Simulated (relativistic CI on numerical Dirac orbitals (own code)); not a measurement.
**Radial parameters of Ds⁴³⁺**

Computed by Dirac-Coulomb-Breit CI, orbitals from a KLI potential per configuration, a model potential for QED, unscaled Slater integrals (own radial code, finite nucleus).

Slater integrals F^k, G^k are unscaled and averaged over j, outside the closed core [Kr] 4d10; ζ comes from projecting the Hamiltonian with its Breit term on Σ l·s of the shell.

- 4f14.5s2.5p5: ζ(5p) = 1.2465e+06 cm⁻¹; <r>(5p) = 0.4851, <r^2>(5p) = 0.2644 (bohr units).
- 4f14.5s2.5p4.5d: F^2(5p,5p) = 212510, ζ(5p) = 1.2481e+06, F^2(5p,5d) = 202210, G^1(5p,5d) = 247800, G^3(5p,5d) = 158930, ζ(5d) = 125100 cm⁻¹; <r>(5p) = 0.485, <r^2>(5p) = 0.2642, <r>(5d) = 0.5218, <r^2>(5d) = 0.3067 (bohr units).
- 4f14.5s2.5p4.5f: F^2(5p,5p) = 212480, ζ(5p) = 1.2494e+06, F^2(5p,5f) = 195310, G^2(5p,5f) = 181100, G^4(5p,5f) = 127590, ζ(5f) = 23995 cm⁻¹; <r>(5p) = 0.485, <r^2>(5p) = 0.2643, <r>(5f) = 0.5388, <r^2>(5f) = 0.3296 (bohr units).

Averages of the first 10 configurations, taken without configuration mixing, which lowers the lowest level and can move excited configurations by several eV; other configurations of the list can lie among them:

```
     Configuration  Parity  States  Average energy above the lowest level (eV)
      4f14.5s2.5p5     odd       6                                        77.9
       4f14.5s.5p6    even       2                                       351.5
   4f14.5s2.5p4.5d    even     150                                       342.2
   4f14.5s2.5p4.5f     odd     210                                       569.2
    4f14.5s.5p5.5d     odd     120                                       612.0
   4f14.5s2.5p4.5g    even     270                                       771.1
    4f14.5s.5p5.5f    even     168                                       839.5
4f14.5s2.5p3.5d.5f    even    2800                                       834.3
    4f14.5s.5p5.5g     odd     216                                      1041.4
   4f14.5s2.5p4.6s    even      30                                       656.5
```

Time and hardware: the calculation behind this needed 1.9 s of wall time on one thread of Arm Neoverse N1. The host was shared with other jobs.
